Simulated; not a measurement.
Hs4+, configuration [Rn] 5f14 6d4 (the NIST ground configuration).

All-electron calculation, non-relativistic Kohn-Sham, r2SCAN, spin-polarised, spherical densities, point nucleus; open shells are filled with parallel spins first (spin-orbit coupling, left out, can overturn this in heavy ions); meta-GGA in the generalised Kohn-Sham scheme; relativity is left out, which matters for an element this heavy. Program: a radial shooting solver on a logarithmic mesh with Libxc functionals.

Energy parts (eV):
total: -1021965.75
kinetic: 1021795.16
electron-nucleus: -2419380.99
Hartree: 391018.12
exchange-correlation: -15398.04

Orbitals (lengths in bohr, moments of r in powers of bohr; <r^-3> diverges for s and p1/2; r(max) is where P^2 peaks):
| orbital | occ. | eigenvalue (eV) | r(max) | <r^-3> | <r> | <1/r> |
|---|---|---|---|---|---|---|
| 1s down | 1 | -140311.1 | 0.009293 | - | 0.01399 | 107.4 |
| 1s up | 1 | -140311.1 | 0.009293 | - | 0.01399 | 107.4 |
| 2s up | 1 | -25215.58 | 0.05004 | - | 0.05819 | 25.66 |
| 2s down | 1 | -25215.30 | 0.05004 | - | 0.05819 | 25.66 |
| 2p up | 3 | -24519.65 | 0.03867 | 46400 | 0.04899 | 25.70 |
| 2p down | 3 | -24519.45 | 0.03867 | 46400 | 0.04899 | 25.70 |
| 3s up | 1 | -6747.606 | 0.1339 | - | 0.1431 | 10.26 |
| 3s down | 1 | -6747.553 | 0.1339 | - | 0.1431 | 10.26 |
| 3p up | 3 | -6395.750 | 0.1250 | 10880 | 0.1352 | 10.22 |
| 3p down | 3 | -6395.699 | 0.1250 | 10890 | 0.1352 | 10.22 |
| 3d up | 5 | -5738.732 | 0.09692 | 2012 | 0.1164 | 10.19 |
| 3d down | 5 | -5738.592 | 0.09692 | 2012 | 0.1164 | 10.19 |
| 4s up | 1 | -1894.570 | 0.2858 | - | 0.2965 | 4.807 |
| 4s down | 1 | -1894.508 | 0.2858 | - | 0.2965 | 4.807 |
| 4p up | 3 | -1722.347 | 0.2814 | 3049 | 0.2938 | 4.734 |
| 4p down | 3 | -1722.256 | 0.2814 | 3049 | 0.2938 | 4.734 |
| 4d up | 5 | -1399.359 | 0.2675 | 528.3 | 0.2855 | 4.601 |
| 4d down | 5 | -1399.203 | 0.2675 | 528.2 | 0.2855 | 4.601 |
| 4f up | 7 | -946.3932 | 0.2207 | 147.5 | 0.2646 | 4.412 |
| 4f down | 7 | -946.2306 | 0.2207 | 147.5 | 0.2646 | 4.412 |
| 5s up | 1 | -478.3168 | 0.5646 | - | 0.5869 | 2.333 |
| 5s down | 1 | -478.0140 | 0.5648 | - | 0.5872 | 2.332 |
| 5p up | 3 | -404.1284 | 0.5746 | 820.8 | 0.6028 | 2.249 |
| 5p down | 3 | -403.8384 | 0.5748 | 819.6 | 0.6030 | 2.248 |
| 5d up | 5 | -270.2363 | 0.5966 | 125.9 | 0.6423 | 2.067 |
| 5d down | 5 | -269.9335 | 0.5968 | 125.8 | 0.6422 | 2.067 |
| 6s up | 1 | -107.0631 | 1.168 | - | 1.266 | 1.022 |
| 6s down | 1 | -104.3887 | 1.161 | - | 1.253 | 1.035 |
| 5f up | 7 | -102.8069 | 0.6480 | 25.02 | 0.7622 | 1.699 |
| 5f down | 7 | -102.2387 | 0.6479 | 25.20 | 0.7580 | 1.706 |
| 6p up | 3 | -83.8529 | 1.250 | 144.5 | 1.375 | 0.9330 |
| 6p down | 3 | -80.7069 | 1.239 | 150.9 | 1.359 | 0.9476 |
| 6d up | 4 | -47.5687 | 1.497 | 15.37 | 1.709 | 0.7391 |
| 6d down | 0 | -43.4766 | 1.472 | 16.21 | 1.693 | 0.7512 |

The highest occupied level is 6d up at -47.569 eV. The spin density at the nucleus is -5.530 e/bohr^3 (1s 0.010, 2s -0.337, 3s -0.408, 4s 0.261, 5s 1.340, 6s -6.396). Virial ratio -V/T = 2.00017. The density falls to 0.001 e/bohr^3 at r = 3.34 bohr. Spin moment in Bohr magnetons: 4. Summed over all electrons, <r^2> = 49.67 bohr^2, which gives a Langevin (diamagnetic) susceptibility term of -39.3 x 10^-6 cm^3/mol. The electron density at the nucleus is 9.14e+05 e/bohr^3. For comparison, the ionisation energy in NIST's Atomic Spectra Database is 51.2 eV (semi-empirical). In exact Kohn-Sham theory the highest level is minus the ionisation energy, but local and semilocal functionals leave it too shallow, through self-interaction and a potential that decays too fast; potentials with the right tail come closer.

The calculation behind this took 0.23 s (wall time) on one thread (processor not recorded).
